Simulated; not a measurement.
The same path of BF2H + H2S (7 atoms, charge 0, multiplicity 1) was run twice with different band settings. Lost on the way: B1–H2, S5–H7. Made: B1–S5, H2–H7.

Level of theory: RKS PBE-D4/def2-SVP.

Relaxed end points:

```xyz
7
Properties=species:S:1:pos:R:3
B 0.041 0.315 0.017
H 0.623 0.871 0.923
F 0.684 -0.043 -1.096
F -1.295 0.269 -0.011
S 0.266 -2.232 1.249
H 0.237 -2.781 0.003
H -1.094 -2.236 1.328
```

```xyz
7
Properties=species:S:1:pos:R:3
B 0.094 -0.650 -0.667
H -0.395 0.265 2.532
F 1.017 0.233 -1.037
F -1.187 -0.292 -0.724
S 0.618 -2.297 -0.114
H -0.652 -2.727 0.125
H -0.030 -0.370 2.299
```

Common settings: movable images 9; climbing image yes; spring 5.0 eV/Å²; optimiser quadratic models (default); force threshold 0.03 eV/Å; iteration limit 60; end points relaxed.

| run | start path |
| --- | --- |
| 1 | through a guess of the saddle point |
| 2 | straight line |

(1) What does each run give, and how far can it be trusted?

Answers

(1) Run 1: converged after 33 iterations, highest image 0.955 eV above the first end. A vibrational analysis at the climbing image gives one clearly imaginary mode, 884i cm⁻¹: a first-order saddle point.
Run 2: converged after 17 iterations, highest image 0.955 eV above the first end. Another band between the same ends (9 images) ends at a top of the same energy, where a vibrational analysis finds 1 clearly imaginary mode.
The orbitals stay closed-shell, which can raise the energy where a bond breaks towards radicals; this wasn't checked here.

Wall time of the runs: PBE-D4/def2-SVP vibrational analysis, 40 s; PBE-D4/def2-SVP relaxation (2 runs, 7 atoms), 31 to 69 s each; PBE-D4/def2-SVP path search (2 runs, 7 atoms), 3.9 to 6.5 min each. They ran on one thread of Arm Neoverse V2. The times give a sense of scale, and aren't a controlled comparison. The hosts were shared, so the times are rough. The program was a development build.
